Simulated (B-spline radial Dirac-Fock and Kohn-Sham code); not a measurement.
**Auger decay of the N3 hole in At⁷⁺**

System: astatine as At⁷⁺, configuration 1s2 2s2 2p6 3s2 3p6 3d10 4s2 4p6 4d10 4f14 5s2 5p6 5d10, inside a Watson sphere of charge -7 and radius 3 Å (a model of the Madelung potential; inside it an electron's potential energy is raised by 33.6 eV).

Input file task.json (cfg lists n, l and occupation; rrms is the nuclear radius in fm):

```json
{"items": [{
  "Z": 85,
  "q": 7,
  "cfg": [[1, 0, 2], [2, 0, 2], [2, 1, 6], [3, 0, 2], [3, 1, 6], [3, 2, 10], [4, 0, 2], [4, 1, 6], [4, 2, 10], [4, 3, 14], [5, 0, 2], [5, 1, 6], [5, 2, 10]],
  "A": 210,
  "rrms": 5.5391,
  "watson": [-7, 3.0],
  "do": ["binding", "quiet", "decay"],
  "holes": ["K", "L1", "L2", "L3", "M1", "M2", "M3", "M4", "M5", "N1", "N2", "N3", "N4", "N5", "N6", "N7"]
}]}
```

Command: `python xray_run.py task.json out`

Method: independent-particle radiative and Coulomb Auger rates from relativistic LDA hole-state orbitals, with Dirac-Fock energies. Computed with a radial atomic solver. Kinetic energies are configuration averages from the vacuum level; the two-hole energies are estimated from single-hole states.

```
transition  kinetic energy (eV)  width (meV)  share (%)
   N3-N5O2                18.50         1070       13.9
   N3-N4O3                22.60          480        6.2
   N3-N5O3                50.22         1300       16.9
   N3-N4O4                103.3          148        1.9
   N3-N4O5                107.4          243        3.2
   N3-N5O4                130.3         1050       13.7
   N3-N5O5                135.1         1270       16.5
   N3-N7O1                270.5          160        2.1
   N3-N6O3                348.3          472        6.1
   N3-N7O3                354.7          575        7.5
```

Coster-Kronig rates are the weakest part of this model and often come out 1.5 to 2.5 times too large. The listed channels hold 88 % of the non-radiative rate. Summed by principal shells, of 7.69 eV in all: NNO 93.9 %, NOO 4.3 %, NNN 1.9 %.
